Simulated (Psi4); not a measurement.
H$_{11}$Si$_{6}$, charge +1, singlet, geometry from GFN2-xTB (a state made from the parent by changing its charge); MP2/aug-cc-pVDZ (Psi4).

Psi4 was given this input:
```
memory 2 GB

molecule {
1 1
  Si   -2.04901802    0.20072302    0.80734284
  Si   -0.95959019    2.03505741   -0.20882955
  Si    1.35409127    1.81175111    0.22204563
  Si    2.18719189   -0.30706964   -0.38802803
  Si    0.48168082   -1.77185098   -1.07650736
  Si   -1.10397045   -1.97047757    0.66781326
  H    -3.30465148    0.44636898    1.53445020
  H    -1.66889464    3.27551364    0.12877108
  H    -1.29129004    1.77671989   -1.62266083
  H     1.45942210    1.99539416    1.67885026
  H     2.05151611    2.94815892   -0.38010287
  H     3.24661073   -0.18574498   -1.39049341
  H     2.80793947   -0.90364965    0.80277078
  H     0.88546617   -3.09670735   -1.54444182
  H    -0.28542767   -1.16915230   -2.18511118
  H    -0.45712461   -2.10108139    1.98596342
  H    -2.18896105   -2.95968697    0.65828942
}

set basis aug-cc-pvdz
set freeze_core true

energy('mp2')
print_variables()
```

Write the output that Psi4 gives for this input, abridged.


```
    SCF Algorithm Type (re)set to DF.

   => Loading Basis Set <=

    Name: AUG-CC-PVDZ
    Role: ORBITAL
    Keyword: BASIS

         ---------------------------------------------------------
                                   SCF
               by Justin Turney, Rob Parrish, Andy Simmonett
                          and Daniel G. A. Smith
                              RHF Reference
         ---------------------------------------------------------

  ==> Geometry <==

    Molecular point group: c1
    Full point group: C1

    Geometry (in Angstrom), charge = 1, multiplicity = 1:

       Center              X                  Y                   Z               Mass
    ------------   -----------------  -----------------  -----------------  -----------------
         SI          -2.042073413515     0.200867675104     0.805495630099    27.976926534650
         SI          -0.952645583515     2.035202065104    -0.210676759901    27.976926534650
         SI           1.361035876485     1.811895765104     0.220198420099    27.976926534650
         SI           2.194136496485    -0.306924984896    -0.389875239901    27.976926534650
         SI           0.488625426485    -1.771706324896    -1.078354569901    27.976926534650
         SI          -1.097025843515    -1.970332914896     0.665966050099    27.976926534650
         H           -3.297706873515     0.446513635104     1.532602990099     1.007825032230
         H           -1.661950033515     3.275658295104     0.126923870099     1.007825032230
         H           -1.284345433515     1.776864545104    -1.624508039901     1.007825032230
         H            1.466366706485     1.995538815104     1.677003050099     1.007825032230
         H            2.058460716485     2.948303575104    -0.381950079901     1.007825032230
         H            3.253555336485    -0.185600324896    -1.392340619901     1.007825032230
         H            2.814884076485    -0.903504994896     0.800923570099     1.007825032230
         H            0.892410776485    -3.096562694896    -1.546289029901     1.007825032230
         H           -0.278483063515    -1.169007644896    -2.186958389901     1.007825032230
         H           -0.450180003515    -2.100936734896     1.984116210099     1.007825032230
         H           -2.182016443515    -2.959542314896     0.656442210099     1.007825032230

  Running in c1 symmetry.

  Rotational constants: A =      0.03390  B =      0.03165  C =      0.01863 [cm^-1]
  Rotational constants: A =   1016.15167  B =    948.69734  C =    558.38047 [MHz]
  Nuclear repulsion =  659.095082052517910

  Charge       = 1
  Multiplicity = 1
  Electrons    = 94
  Nalpha       = 47
  Nbeta        = 47

  ==> Algorithm <==

  SCF Algorithm Type is DF.
  DIIS enabled.
  MOM disabled.
  Fractional occupation disabled.
  Guess Type is SAD.
  Energy threshold   = 1.00e-08
  Density threshold  = 1.00e-08
  Integral threshold = 1.00e-12

  ==> Primary Basis <==

  Basis Set: AUG-CC-PVDZ
    Blend: AUG-CC-PVDZ
    Number of shells: 121
    Number of basis functions: 261
    Number of Cartesian functions: 273
    Spherical Harmonics?: true
    Max angular momentum: 2

   => Loading Basis Set <=

    Name: (AUG-CC-PVDZ AUX)
    Role: JKFIT
    Keyword: DF_BASIS_SCF

  ==> Integral Setup <==

  SCF_SUBTYPE=INCORE selected. In-core MEM_DF algorithm will be used.
  Using in-core AOs.

  ==> MemDFJK: Density-Fitted J/K Matrices <==

    J tasked:                   Yes
    K tasked:                   Yes
    wK tasked:                   No
    Algorithm:                 Core
    Schwarz Cutoff:           1E-12
    Mask sparsity (%):       1.0922
    Fitting Condition:        1E-10

   => Auxiliary Basis Set <=

  Basis Set: (AUG-CC-PVDZ AUX)
    Blend: AUG-CC-PVDZ-JKFIT
    Number of shells: 372
    Number of basis functions: 1120
    Number of Cartesian functions: 1285
    Spherical Harmonics?: true
    Max angular momentum: 3

  Minimum eigenvalue in the overlap matrix is 6.4773800061E-05.
  Reciprocal condition number of the overlap matrix is 4.6746018835E-06.
    Using symmetric orthogonalization.

  ==> Pre-Iterations <==

  SCF Guess: Superposition of Atomic Densities via on-the-fly atomic UHF (no occupation information).

   -------------------------
    Irrep   Nso     Nmo
   -------------------------
     A        261     261
   -------------------------
    Total     261     261
   -------------------------

  ==> Iterations <==

                           Total Energy        Delta E     RMS |[F,P]|

   @DF-RHF iter SAD: -1739.28677998549438   -1.73929e+03   0.00000e+00
   @DF-RHF iter   1: -1739.58829882324949   -3.01519e-01   1.11188e-03 DIIS/ADIIS
   @DF-RHF iter   2: -1739.71247058197400   -1.24172e-01   3.68320e-04 DIIS/ADIIS
   @DF-RHF iter   3: -1739.72827818570886   -1.58076e-02   1.32884e-04 DIIS/ADIIS
   @DF-RHF iter   4: -1739.73046271142857   -2.18453e-03   2.64037e-05 DIIS
   @DF-RHF iter   5: -1739.73058700826664   -1.24297e-04   6.95742e-06 DIIS
   @DF-RHF iter   6: -1739.73059516122430   -8.15296e-06   2.49177e-06 DIIS
   @DF-RHF iter   7: -1739.73059647381888   -1.31259e-06   9.35095e-07 DIIS
   @DF-RHF iter   8: -1739.73059672309228   -2.49273e-07   3.74381e-07 DIIS
   @DF-RHF iter   9: -1739.73059677233141   -4.92391e-08   1.57015e-07 DIIS
   @DF-RHF iter  10: -1739.73059678184040   -9.50899e-09   5.42423e-08 DIIS
   @DF-RHF iter  11: -1739.73059678286450   -1.02409e-09   1.17135e-08 DIIS
   @DF-RHF iter  12: -1739.73059678289746   -3.29692e-11   3.01202e-09 DIIS
  Energy and wave function converged.

  ==> Post-Iterations <==

    Orbital Energies [Eh]
    ---------------------

    Doubly Occupied:

[...]
    Virtual:

[...]
     261A      2.336520

    Final Occupation by Irrep:
              A
    DOCC [    47 ]
    NA   [    47 ]
    NB   [    47 ]

  @DF-RHF Final Energy: -1739.73059678289746

   => Energetics <=

    Nuclear Repulsion Energy =            659.0950820525179097
    One-Electron Energy =               -3713.0005961774413663
    Two-Electron Energy =                1314.1749173420262196
    Total Energy =                      -1739.7305967828974644

Computation Completed

Properties will be evaluated at   0.000000,   0.000000,   0.000000 [a0]

Properties computed using the SCF density matrix

 Multipole Moments:

 ------------------------------------------------------------------------------------
     Multipole            Electronic (a.u.)      Nuclear  (a.u.)        Total (a.u.)
 ------------------------------------------------------------------------------------

 L = 1.  Multiply by 2.5417464519 to convert [e a0] to [Debye]
 Dipole X            :         -2.8421003            1.2467226           -1.5953777
 Dipole Y            :          0.0702253            0.0259688            0.0961941
 Dipole Z            :          0.9016065           -0.3316183            0.5699882
 Magnitude           :                                                    1.6968706

 ------------------------------------------------------------------------------------

  //>>>>>>>>>>>>>>>>>>>>>>>>>>>>>>>>>>>//
  //               DFMP2               //
  //<<<<<<<<<<<<<<<<<<<<<<<<<<<<<<<<<<<//

   => Loading Basis Set <=

    Name: (AUG-CC-PVDZ AUX)
    Role: RIFIT
    Keyword: DF_BASIS_MP2

	 --------------------------------------------------------
	                          DF-MP2
	      2nd-Order Density-Fitted Moller-Plesset Theory

	        Rob Parrish, Justin Turney, Andy Simmonett,
	           Ed Hohenstein, and C. David Sherrill
	 --------------------------------------------------------

   => Auxiliary Basis Set <=

  Basis Set: (AUG-CC-PVDZ AUX)
    Blend: AUG-CC-PVDZ-RI
    Number of shells: 267
    Number of basis functions: 805
    Number of Cartesian functions: 935
    Spherical Harmonics?: true
    Max angular momentum: 3

	 --------------------------------------------------------
	                 NBF =   261, NAUX =   805
	 --------------------------------------------------------
	   CLASS    FOCC     OCC    AOCC    AVIR     VIR    FVIR
	   PAIRS      30      47      17     214     214       0
	 --------------------------------------------------------

	-----------------------------------------------------------
	 ==================> DF-MP2 Energies <====================
	-----------------------------------------------------------
	 Reference Energy          =   -1739.7305967828974644 [Eh]
	 Singles Energy            =      -0.0000000000000000 [Eh]
	 Same-Spin Energy          =      -0.1037884511267308 [Eh]
	 Opposite-Spin Energy      =      -0.4859986335189626 [Eh]
	 Correlation Energy        =      -0.5897870846456934 [Eh]
	 Total Energy              =   -1740.3203838675431143 [Eh]
	-----------------------------------------------------------
	 ================> DF-SCS-MP2 Energies <==================
	-----------------------------------------------------------
	 SCS Same-Spin Scale       =       0.3333333333333333 [-]
	 SCS Opposite-Spin Scale   =       1.2000000000000000 [-]
	 SCS Same-Spin Energy      =      -0.0345961503755769 [Eh]
	 SCS Opposite-Spin Energy  =      -0.5831983602227551 [Eh]
	 SCS Correlation Energy    =      -0.6177945105983320 [Eh]
	 SCS Total Energy          =   -1740.3483912934957516 [Eh]
	-----------------------------------------------------------

  Variable Map:
  ----------------------------------------------------------------------------
[...]
  Array Variable Map:
  ----------------------------------------------------------------------------
[...]
[...]
```
